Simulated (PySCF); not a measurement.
PySCF input for 1-bromocyclobutene (C4H5Br), SMILES C1CCC=1Br, PBE0/def2-TZVP. Coordinates come from a PBE-D3(BJ)/def2-SVP optimisation.

```python
import numpy as np
from pyscf import gto, scf, dft, lo
from pyscf.data import radii
from pyscf.prop.polarizability import rks as pol

mol = gto.M(
    atom='''
    Br    0.00423898   -1.35522017   -0.00000000
    C    -0.06187330    0.52584946    0.00000000
    C    -1.07403251    1.42332430    0.00000000
    C    -0.10549057    2.59626773    0.00000000
    C     1.05713879    1.54085060    0.00000000
    H    -2.16990322    1.34554861   -0.00000001
    H    -0.13709228    3.24203650   -0.90333323
    H    -0.13709228    3.24203650    0.90333322
    H     1.70063452    1.54266587   -0.90385859
    H     1.70063451    1.54266587    0.90385859
    ''',
    basis='def2-TZVP',
    charge=0,
    spin=0,
    symmetry=True,
    max_memory=1600,
    verbose=4,
)
mf = dft.RKS(mol, xc='pbe0').density_fit(auxbasis='def2-universal-jkfit')
mf.grids.level = 3
mf.conv_tol = 1e-10
mf.max_cycle = 100
mf.kernel()
mf.analyze()

# [left out here: the lines that compute and print the populations, bond orders and multipoles]
```

It prints:

```
[...]
MO #144 (A' #95), energy= 2.77963423650982 occ= 0
MO #145 (A' #96), energy= 2.84488820311806 occ= 0
MO #146 (A' #97), energy= 2.88764347421361 occ= 0
MO #147 (A' #98), energy= 2.90161209886163 occ= 0
MO #148 (A" #50), energy= 2.9079972226999 occ= 0
MO #149 (A" #51), energy= 2.96361732796212 occ= 0
MO #150 (A' #99), energy= 2.98079145213996 occ= 0
MO #151 (A' #100), energy= 2.98984500002894 occ= 0
MO #152 (A" #52), energy= 3.00825887249576 occ= 0
MO #153 (A' #101), energy= 3.11068084379086 occ= 0
MO #154 (A' #102), energy= 3.1313292830044 occ= 0
MO #155 (A' #103), energy= 3.16146124085116 occ= 0
MO #156 (A" #53), energy= 3.16895303523757 occ= 0
MO #157 (A' #104), energy= 3.19394963095893 occ= 0
MO #158 (A" #54), energy= 3.2490300990757 occ= 0
MO #159 (A' #105), energy= 3.27098343933 occ= 0
MO #160 (A" #55), energy= 3.30650797023939 occ= 0
MO #161 (A" #56), energy= 3.31547213358069 occ= 0
MO #162 (A' #106), energy= 3.34819368216574 occ= 0
MO #163 (A' #107), energy= 3.40830126527817 occ= 0
MO #164 (A' #108), energy= 3.4353914049622 occ= 0
MO #165 (A" #57), energy= 3.45185295392008 occ= 0
MO #166 (A" #58), energy= 3.53793090708451 occ= 0
MO #167 (A" #59), energy= 3.54509635440992 occ= 0
MO #168 (A' #109), energy= 3.54570304447936 occ= 0
MO #169 (A" #60), energy= 3.62884669482794 occ= 0
MO #170 (A' #110), energy= 3.65599162598702 occ= 0
MO #171 (A' #111), energy= 3.69947494882013 occ= 0
MO #172 (A' #112), energy= 3.86490687171791 occ= 0
MO #173 (A" #61), energy= 3.87575755692621 occ= 0
MO #174 (A" #62), energy= 3.90898468241521 occ= 0
MO #175 (A' #113), energy= 3.94259617853391 occ= 0
MO #176 (A" #63), energy= 4.01696781663262 occ= 0
MO #177 (A' #114), energy= 4.01946432088965 occ= 0
MO #178 (A" #64), energy= 4.03576367144855 occ= 0
MO #179 (A' #115), energy= 4.05207991908676 occ= 0
MO #180 (A' #116), energy= 4.09509394607846 occ= 0
MO #181 (A" #65), energy= 4.12357260251092 occ= 0
MO #182 (A" #66), energy= 4.17622623552585 occ= 0
MO #183 (A' #117), energy= 4.20949545812672 occ= 0
MO #184 (A' #118), energy= 4.25487091171455 occ= 0
MO #185 (A" #67), energy= 4.30007060438633 occ= 0
MO #186 (A' #119), energy= 4.30355361911663 occ= 0
MO #187 (A" #68), energy= 4.36314952588747 occ= 0
MO #188 (A' #120), energy= 4.39134656454961 occ= 0
MO #189 (A' #121), energy= 4.4705311414417 occ= 0
MO #190 (A" #69), energy= 4.49862644399008 occ= 0
MO #191 (A' #122), energy= 4.51781280975505 occ= 0
MO #192 (A' #123), energy= 4.6601443452893 occ= 0
MO #193 (A' #124), energy= 4.74581876688814 occ= 0
MO #194 (A' #125), energy= 4.86678065572136 occ= 0
MO #195 (A' #126), energy= 4.92299934579372 occ= 0
MO #196 (A' #127), energy= 5.11116085147536 occ= 0
MO #197 (A' #128), energy= 5.23229695184414 occ= 0
MO #198 (A' #129), energy= 7.77041438296455 occ= 0
MO #199 (A' #130), energy= 22.1696942272747 occ= 0
MO #200 (A' #131), energy= 22.4546853485044 occ= 0
MO #201 (A' #132), energy= 22.5106960613084 occ= 0
MO #202 (A' #133), energy= 22.8645241402775 occ= 0
 ** Mulliken pop on meta-lowdin orthogonal AOs  **
 ** Mulliken pop  **
pop of  0 Br 1s           1.99997
pop of  0 Br 2s           1.99930
pop of  0 Br 3s           1.99777
pop of  0 Br 4s           1.90962
pop of  0 Br 5s           0.00279
pop of  0 Br 6s           0.00182
pop of  0 Br 2px          1.99998
pop of  0 Br 2py          1.99998
pop of  0 Br 2pz          1.99998
pop of  0 Br 3px          1.99982
pop of  0 Br 3py          1.99967
pop of  0 Br 3pz          1.99981
pop of  0 Br 4px          1.97036
pop of  0 Br 4py          1.19691
pop of  0 Br 4pz          1.93198
pop of  0 Br 5px          0.00218
pop of  0 Br 5py          0.00462
pop of  0 Br 5pz          0.00124
pop of  0 Br 6px          0.00018
pop of  0 Br 6py          0.00040
pop of  0 Br 6pz          0.00021
pop of  0 Br 3dxy         1.99994
pop of  0 Br 3dyz         1.99994
pop of  0 Br 3dz^2        1.99995
pop of  0 Br 3dxz         1.99996
pop of  0 Br 3dx2-y2      1.99993
pop of  0 Br 4dxy         0.00107
pop of  0 Br 4dyz         0.00356
pop of  0 Br 4dz^2        0.00154
pop of  0 Br 4dxz         0.00017
pop of  0 Br 4dx2-y2      0.00473
pop of  0 Br 5dxy         0.00041
pop of  0 Br 5dyz         0.00004
pop of  0 Br 5dz^2        0.00002
pop of  0 Br 5dxz         0.00003
pop of  0 Br 5dx2-y2      0.00007
pop of  0 Br 6dxy         0.00003
pop of  0 Br 6dyz         0.00001
pop of  0 Br 6dz^2        0.00001
pop of  0 Br 6dxz         0.00001
pop of  0 Br 6dx2-y2      0.00003
pop of  0 Br 4f-3         0.00051
pop of  0 Br 4f-2         0.00002
pop of  0 Br 4f-1         0.00027
pop of  0 Br 4f+0         0.00013
pop of  0 Br 4f+1         0.00002
pop of  0 Br 4f+2         0.00021
pop of  0 Br 4f+3         0.00024
pop of  1 C 1s            1.99992
pop of  1 C 2s            1.03727
pop of  1 C 3s            0.00364
pop of  1 C 4s            0.00080
pop of  1 C 5s            0.00007
pop of  1 C 2px           1.05489
pop of  1 C 2py           0.87027
pop of  1 C 2pz           1.04066
pop of  1 C 3px           0.00383
pop of  1 C 3py           0.00321
pop of  1 C 3pz           0.00287
pop of  1 C 4px           0.00046
pop of  1 C 4py           0.00162
pop of  1 C 4pz           0.00026
pop of  1 C 3dxy          0.00202
pop of  1 C 3dyz          0.00195
pop of  1 C 3dz^2         0.00271
pop of  1 C 3dxz          0.00094
pop of  1 C 3dx2-y2       0.00231
pop of  1 C 4dxy          0.00033
pop of  1 C 4dyz          0.00011
pop of  1 C 4dz^2         0.00023
pop of  1 C 4dxz          0.00004
pop of  1 C 4dx2-y2       0.00040
pop of  1 C 4f-3          0.00104
pop of  1 C 4f-2          0.00003
pop of  1 C 4f-1          0.00099
pop of  1 C 4f+0          0.00050
pop of  1 C 4f+1          0.00031
pop of  1 C 4f+2          0.00018
pop of  1 C 4f+3          0.00023
pop of  2 C 1s            1.99991
pop of  2 C 2s            1.02202
pop of  2 C 3s            0.00330
pop of  2 C 4s            0.00043
pop of  2 C 5s            0.00006
pop of  2 C 2px           1.07776
pop of  2 C 2py           1.00518
pop of  2 C 2pz           1.00841
pop of  2 C 3px           0.00329
pop of  2 C 3py           0.00445
pop of  2 C 3pz           0.00483
pop of  2 C 4px           0.00075
pop of  2 C 4py           0.00054
pop of  2 C 4pz           0.00025
pop of  2 C 3dxy          0.00191
pop of  2 C 3dyz          0.00062
pop of  2 C 3dz^2         0.00216
pop of  2 C 3dxz          0.00091
pop of  2 C 3dx2-y2       0.00100
pop of  2 C 4dxy          0.00016
pop of  2 C 4dyz          0.00004
pop of  2 C 4dz^2         0.00023
pop of  2 C 4dxz          0.00005
pop of  2 C 4dx2-y2       0.00047
pop of  2 C 4f-3          0.00012
pop of  2 C 4f-2          0.00003
pop of  2 C 4f-1          0.00016
pop of  2 C 4f+0          0.00026
pop of  2 C 4f+1          0.00095
pop of  2 C 4f+2          0.00010
pop of  2 C 4f+3          0.00081
pop of  3 C 1s            1.99991
pop of  3 C 2s            1.02409
pop of  3 C 3s            0.00240
pop of  3 C 4s            0.00086
pop of  3 C 5s            0.00003
pop of  3 C 2px           1.00654
pop of  3 C 2py           1.01120
pop of  3 C 2pz           1.12568
pop of  3 C 3px           0.00195
pop of  3 C 3py           0.00352
pop of  3 C 3pz           0.00199
pop of  3 C 4px           0.00020
pop of  3 C 4py           0.00027
pop of  3 C 4pz           0.00047
pop of  3 C 3dxy          0.00139
pop of  3 C 3dyz          0.00153
pop of  3 C 3dz^2         0.00210
pop of  3 C 3dxz          0.00059
pop of  3 C 3dx2-y2       0.00067
pop of  3 C 4dxy          0.00017
pop of  3 C 4dyz          0.00034
pop of  3 C 4dz^2         0.00026
pop of  3 C 4dxz          0.00003
pop of  3 C 4dx2-y2       0.00020
pop of  3 C 4f-3          0.00033
pop of  3 C 4f-2          0.00001
pop of  3 C 4f-1          0.00123
pop of  3 C 4f+0          0.00001
pop of  3 C 4f+1          0.00001
pop of  3 C 4f+2          0.00031
pop of  3 C 4f+3          0.00005
pop of  4 C 1s            1.99991
pop of  4 C 2s            1.02789
pop of  4 C 3s            0.00244
pop of  4 C 4s            0.00087
pop of  4 C 5s            0.00003
pop of  4 C 2px           1.02742
pop of  4 C 2py           0.99616
pop of  4 C 2pz           1.12884
pop of  4 C 3px           0.00359
pop of  4 C 3py           0.00237
pop of  4 C 3pz           0.00192
pop of  4 C 4px           0.00031
pop of  4 C 4py           0.00031
pop of  4 C 4pz           0.00049
pop of  4 C 3dxy          0.00143
pop of  4 C 3dyz          0.00057
pop of  4 C 3dz^2         0.00215
pop of  4 C 3dxz          0.00130
pop of  4 C 3dx2-y2       0.00082
pop of  4 C 4dxy          0.00016
pop of  4 C 4dyz          0.00002
pop of  4 C 4dz^2         0.00026
pop of  4 C 4dxz          0.00038
pop of  4 C 4dx2-y2       0.00023
pop of  4 C 4f-3          0.00006
pop of  4 C 4f-2          0.00002
pop of  4 C 4f-1          0.00001
pop of  4 C 4f+0          0.00001
pop of  4 C 4f+1          0.00123
pop of  4 C 4f+2          0.00033
pop of  4 C 4f+3          0.00034
pop of  5 H 1s            0.86139
pop of  5 H 2s            0.00544
pop of  5 H 3s            0.00266
pop of  5 H 2px           0.00091
pop of  5 H 2py           0.00004
pop of  5 H 2pz           0.00016
pop of  6 H 1s            0.87851
pop of  6 H 2s            0.00410
pop of  6 H 3s            0.00221
pop of  6 H 2px           0.00014
pop of  6 H 2py           0.00031
pop of  6 H 2pz           0.00053
pop of  7 H 1s            0.87851
pop of  7 H 2s            0.00410
pop of  7 H 3s            0.00221
pop of  7 H 2px           0.00014
pop of  7 H 2py           0.00031
pop of  7 H 2pz           0.00053
pop of  8 H 1s            0.87288
pop of  8 H 2s            0.00434
pop of  8 H 3s            0.00228
pop of  8 H 2px           0.00031
pop of  8 H 2py           0.00012
pop of  8 H 2pz           0.00052
pop of  9 H 1s            0.87288
pop of  9 H 2s            0.00434
pop of  9 H 3s            0.00228
pop of  9 H 2px           0.00031
pop of  9 H 2py           0.00012
pop of  9 H 2pz           0.00052
 [note: PySCF takes these on meta-Lowdin orbitals]
 ** Mulliken atomic charges  **
charge of    0Br =     -0.03142
charge of    1C =     -0.03409
charge of    2C =     -0.14115
charge of    3C =     -0.18836
charge of    4C =     -0.20188
charge of    5H =      0.12940
charge of    6H =      0.11420
charge of    7H =      0.11420
charge of    8H =      0.11955
charge of    9H =      0.11955
Dipole moment(X, Y, Z, Debye):  0.06571,  1.78311, -0.00000
Mulliken charges [-0.0691 -0.0469 -0.1819 -0.1296 -0.1562  0.1342  0.1097  0.1097  0.115
  0.115 ] spin [0. 0. 0. 0. 0. 0. 0. 0. 0. 0.]
lowdin charges [ 0.3284 -0.4372 -0.14   -0.2185 -0.2115  0.1319  0.135   0.135   0.1384
  0.1384] spin [0. 0. 0. 0. 0. 0. 0. 0. 0. 0.]
meta_lowdin charges [-0.0314 -0.0341 -0.1412 -0.1884 -0.2019  0.1294  0.1142  0.1142  0.1195
  0.1195] spin [0. 0. 0. 0. 0. 0. 0. 0. 0. 0.]
IAO charges [ 0.0116 -0.0771 -0.1682 -0.2458 -0.2592  0.1578  0.1423  0.1423  0.1481
  0.1481] spin [0. 0. 0. 0. 0. 0. 0. 0. 0. 0.]
bond order Br1-C2: Mayer 1.109, Wiberg (Lowdin) 1.664
bond order Br1-C3: Mayer 0.035, Wiberg (Lowdin) 0.194
bond order C2-C3: Mayer 1.734, Wiberg (Lowdin) 1.913
bond order C2-C4: Mayer -0.010, Wiberg (Lowdin) 0.417
bond order C3-C4: Mayer 1.043, Wiberg (Lowdin) 1.185
bond order Br1-C5: Mayer 0.002, Wiberg (Lowdin) 0.108
bond order C2-C5: Mayer 1.041, Wiberg (Lowdin) 1.190
bond order C3-C5: Mayer -0.004, Wiberg (Lowdin) 0.374
bond order C4-C5: Mayer 1.079, Wiberg (Lowdin) 1.122
bond order C3-H6: Mayer 0.961, Wiberg (Lowdin) 0.875
bond order C4-H7: Mayer 0.929, Wiberg (Lowdin) 0.866
bond order C4-H8: Mayer 0.929, Wiberg (Lowdin) 0.866
bond order C5-H9: Mayer 0.922, Wiberg (Lowdin) 0.864
bond order C5-H10: Mayer 0.922, Wiberg (Lowdin) 0.864
dipole / D [ 0.0657  1.7831 -0.    ] traceless quadrupole (Buckingham) / D A [[ 0.6652 -0.0875 -0.    ]
 [-0.0875  2.1225 -0.    ]
 [-0.     -0.     -2.7878]]
ESP charges [-0.0812 -0.0116 -0.1096 -0.1647 -0.2434  0.1356  0.1023  0.1023  0.1351
  0.1351]
Isotropic polarizability 66.4948434446
Polarizability anisotropy 38.266101112
 [note: both in bohr^3; this anisotropy uses only the diagonal of the tensor and leaves out the xy element (-4.07), so it is slightly below the rotation-invariant value]
```

The calculation finished and met its thresholds.
